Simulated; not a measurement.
Species: Bk6+. Configuration: [Rn] 5f5.

Calculated with a radial shooting solver on a logarithmic mesh with Libxc functionals: scalar-relativistic Kohn-Sham, r2SCAN, spin-polarised, spherical densities, finite nucleus; open shells are filled with parallel spins first (spin-orbit coupling, left out, can overturn this in heavy ions); meta-GGA in the generalised Kohn-Sham scheme; Fermi nuclear charge, rms radius 5.82 fm (estimated from 0.836 A^(1/3) + 0.57 fm).

Energy parts (eV):
part                       energy
total                  -871971.10
kinetic                1048811.18
electron-nucleus      -2221016.46
Hartree                 314302.66
exchange-correlation    -14068.48

Orbitals (lengths in bohr, moments of r in powers of bohr):
[
 {"orbital": "1s up", "occ.": "1", "eigenvalue (eV)": "-132287.3", "<1/r>": "135.3"},
 {"orbital": "1s down", "occ.": "1", "eigenvalue (eV)": "-132287.3", "<1/r>": "135.3"},
 {"orbital": "2s up", "occ.": "1", "eigenvalue (eV)": "-25358.25", "<1/r>": "31.95"},
 {"orbital": "2s down", "occ.": "1", "eigenvalue (eV)": "-25358.26", "<1/r>": "31.95"},
 {"orbital": "2p up", "occ.": "3", "eigenvalue (eV)": "-20674.73", "<1/r>": "25.86"},
 {"orbital": "2p down", "occ.": "3", "eigenvalue (eV)": "-20674.72", "<1/r>": "25.86"},
 {"orbital": "3s up", "occ.": "1", "eigenvalue (eV)": "-6592.252", "<1/r>": "11.73"},
 {"orbital": "3s down", "occ.": "1", "eigenvalue (eV)": "-6591.149", "<1/r>": "11.73"},
 {"orbital": "3p up", "occ.": "3", "eigenvalue (eV)": "-5304.219", "<1/r>": "10.03"},
 {"orbital": "3p down", "occ.": "3", "eigenvalue (eV)": "-5303.054", "<1/r>": "10.03"},
 {"orbital": "3d up", "occ.": "5", "eigenvalue (eV)": "-4271.986", "<1/r>": "9.233"},
 {"orbital": "3d down", "occ.": "5", "eigenvalue (eV)": "-4271.098", "<1/r>": "9.234"},
 {"orbital": "4s up", "occ.": "1", "eigenvalue (eV)": "-1803.627", "<1/r>": "5.130"},
 {"orbital": "4s down", "occ.": "1", "eigenvalue (eV)": "-1803.130", "<1/r>": "5.127"},
 {"orbital": "4p up", "occ.": "3", "eigenvalue (eV)": "-1382.310", "<1/r>": "4.456"},
 {"orbital": "4p down", "occ.": "3", "eigenvalue (eV)": "-1382.004", "<1/r>": "4.454"},
 {"orbital": "4d up", "occ.": "5", "eigenvalue (eV)": "-987.4013", "<1/r>": "4.020"},
 {"orbital": "4d down", "occ.": "5", "eigenvalue (eV)": "-987.0018", "<1/r>": "4.019"},
 {"orbital": "4f up", "occ.": "7", "eigenvalue (eV)": "-581.4885", "<1/r>": "3.678"},
 {"orbital": "4f down", "occ.": "7", "eigenvalue (eV)": "-580.5883", "<1/r>": "3.677"},
 {"orbital": "5s up", "occ.": "1", "eigenvalue (eV)": "-477.6751", "<1/r>": "2.342"},
 {"orbital": "5s down", "occ.": "1", "eigenvalue (eV)": "-474.5687", "<1/r>": "2.354"},
 {"orbital": "5p up", "occ.": "3", "eigenvalue (eV)": "-344.5358", "<1/r>": "2.013"},
 {"orbital": "5p down", "occ.": "3", "eigenvalue (eV)": "-340.2809", "<1/r>": "2.024"},
 {"orbital": "5d up", "occ.": "5", "eigenvalue (eV)": "-210.3447", "<1/r>": "1.702"},
 {"orbital": "5d down", "occ.": "5", "eigenvalue (eV)": "-205.3069", "<1/r>": "1.710"},
 {"orbital": "5f up", "occ.": "5", "eigenvalue (eV)": "-84.6706", "<1/r>": "1.254"},
 {"orbital": "5f down", "occ.": "0", "eigenvalue (eV)": "-79.7573", "<1/r>": "1.242"},
 {"orbital": "6s up", "occ.": "1", "eigenvalue (eV)": "-133.0961", "<1/r>": "1.062"},
 {"orbital": "6s down", "occ.": "1", "eigenvalue (eV)": "-129.4933", "<1/r>": "1.044"},
 {"orbital": "6p up", "occ.": "3", "eigenvalue (eV)": "-96.3527", "<1/r>": "0.8793"},
 {"orbital": "6p down", "occ.": "3", "eigenvalue (eV)": "-93.9594", "<1/r>": "0.8622"},
 {"orbital": "6d up", "occ.": "0", "eigenvalue (eV)": "-59.8919", "<1/r>": "0.6809"},
 {"orbital": "6d down", "occ.": "0", "eigenvalue (eV)": "-58.2180", "<1/r>": "0.6739"},
 {"orbital": "7s up", "occ.": "0", "eigenvalue (eV)": "-52.1603", "<1/r>": "0.5211"},
 {"orbital": "7s down", "occ.": "0", "eigenvalue (eV)": "-50.4469", "<1/r>": "0.5240"}
]

The highest occupied level is 5f up at -84.671 eV. The density falls to 0.001 e/bohr^3 at r = 3.01 bohr.

Timing: the calculation behind this needed 0.39 s (wall time) on one thread (processor not recorded).
